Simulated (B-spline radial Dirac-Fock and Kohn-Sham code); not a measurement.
Electron momentum distribution of Cf³⁺: Compton profiles

System: Cf³⁺, configuration [Rn] 5f9.

The computed values come from an atomic code on a B-spline grid: the impulse approximation on Dirac-Fock densities. pz is in atomic units of momentum; subshell profiles are per electron, for a selection of subshells; open shells are spread over both j values by their weights.

```
  pz  J total   J 4f7/2   J 5s1/2   J 5p1/2   J 6p3/2
   0    9.557    0.0426     0.208     0.136     0.389
0.14    9.530    0.0426     0.207     0.136     0.388
0.19    9.507    0.0426     0.206     0.136     0.388
0.26    9.461    0.0426     0.204     0.136     0.387
0.35    9.377    0.0426     0.202     0.136     0.383
0.48    9.200    0.0426     0.196     0.136     0.371
0.66    8.844    0.0426     0.187     0.135     0.338
 0.9    8.217    0.0426     0.171     0.134     0.267
 1.2    7.371    0.0426     0.147     0.131     0.165
 1.7    6.257    0.0426     0.105     0.122    0.0519
 2.3    5.364    0.0425    0.0626     0.101    0.0196
 3.2    4.166    0.0425    0.0298    0.0618    0.0171
 4.3    2.990    0.0420    0.0231    0.0260   0.00733
 5.9    2.146    0.0398    0.0195    0.0110   0.00197
 8.1    1.573    0.0328   0.00681   0.00969   0.00159
  11    1.020    0.0208   0.00302   0.00361  0.000429
  15   0.5954   0.00883   0.00210   0.00112  0.000201
  21   0.3104   0.00207  0.000397  0.000831  0.000100
  28   0.1650  0.000385  0.000284  0.000225  2.06e-05
  39  0.07317  3.45e-05  0.000121  6.37e-05  1.37e-05
```

J(0) = 9.557. The 6p3/2 subshell gives the largest part, 16 %.

Mean momentum ⟨p⟩ by subshell (a.u.): 1s1/2 127, 2s1/2 44.8, 2p1/2 57.8, 2p3/2 44.5, 3s1/2 21.9, 3p1/2 26.1, 3p3/2 22.1, 3d3/2 26.5, 3d5/2 25.4, 4s1/2 11.8, 4p1/2 13.3, 4p3/2 11.7, 4d3/2 13.2, 4d5/2 12.7, 4f5/2 14.0, 4f7/2 13.8, 5s1/2 6.04, 5p1/2 6.52, 5p3/2 5.74, 5d3/2 5.89, 5d5/2 5.66, 5f5/2 4.66, 5f7/2 4.53, 6s1/2 2.56, 6p1/2 2.62, 6p3/2 2.19.
